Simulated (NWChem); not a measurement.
|  | SMILES | formula | geometry optimised at |
|---|---|---|---|
| A | F[SiH](F)O | SiH2OF2 | PBE0/def2-SVP |
| B | [CH3][Be][Cl] | CH3BeCl | PBE0/def2-SVP |
| C | O[Si](F)(F)Br | SiHOBrF2 | PBE0/def2-SVP |
| D | O[Si](I)(F)F | SiHOIF2 | PBE0/def2-SVP |

Problem. Rank by static isotropic polarisability, lowest first, as NWChem gives it at B3LYP/def2-SVPD; def2 core potentials past Kr. Flexible species stand in one conformer each, which need not be the lowest.

Solution. A (28.9 bohr³), B (42.2 bohr³), C (47.6 bohr³), D (60.8 bohr³)
